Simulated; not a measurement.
The numbers below are computed, except where a source is named.
Species: Pu II. Configuration: [Rn] 5f6 7s1. Level of theory: Dirac Kohn-Sham, PBE, spin-unpolarised, spherical densities, point nucleus; open shells are shared between the two j in proportion to 2j + 1 (a radial shooting solver on a logarithmic mesh with Libxc functionals).

X-ray form factor f0, the Fourier transform of the density (f0(0) = 93):

sin(theta)/lambda (1/angstrom)  f0 (electrons)
0.05                                    91.691
0.1                                     88.337
0.15                                    83.973
0.2                                     79.302
0.25                                    74.693
0.3                                     70.351
0.4                                     62.771
0.5                                     56.552
0.6                                     51.321
0.8                                     42.891
1                                       36.458
1.25                                    30.238
1.5                                     25.273
2                                       18.340

Time and hardware: the calculation behind this took 0.32 s on one thread (processor not recorded).
